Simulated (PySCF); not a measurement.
## Cf⁸³⁺: ionisation energy

Cf⁸³⁺ [Ne] 3s2 3p3 (4S) → Cf⁸⁴⁺ [Ne] 3s2 3p2 (3P), as a difference of total energies. Computed with PySCF 2.14 in an uncontracted even-tempered set (16 s from 32 bohr⁻², ratio 2.5; 13 p from 41 bohr⁻², ratio 2.5; 4 d from 150 bohr⁻², ratio 2.7; 4 f from 230 bohr⁻², ratio 2.7), with the spin-free X2C one-electron Hamiltonian (Gaussian nucleus). Correlated levels: outer shells: 1s2 frozen; virtual orbitals above 40 to 60 times the deepest correlated orbital energy dropped. The calculations carry no spin-orbit coupling.

```
                method  ionisation energy (eV)
                   UHF                 12273.9
    MP2 (outer shells)                 12274.9
SCS-MP2 (outer shells)                 12274.5
   CCSD (outer shells)                 12274.8
CCSD(T) (outer shells)                 12274.8
```

Spin-orbit coupling is strong in these open shells (close to jj coupling). The scalar numbers leave it out and a first-order estimate fails, so it can dominate the gap to the real levels.

The ground level that NIST lists for one species does not belong to the high-spin term computed here, so part of any gap is the choice of state.

Breit and QED terms and the two-electron picture change are absent.

For comparison: 11820 ± 190 eV (theoretical estimate listed by NIST; NIST Atomic Spectra Database, ionization energies).
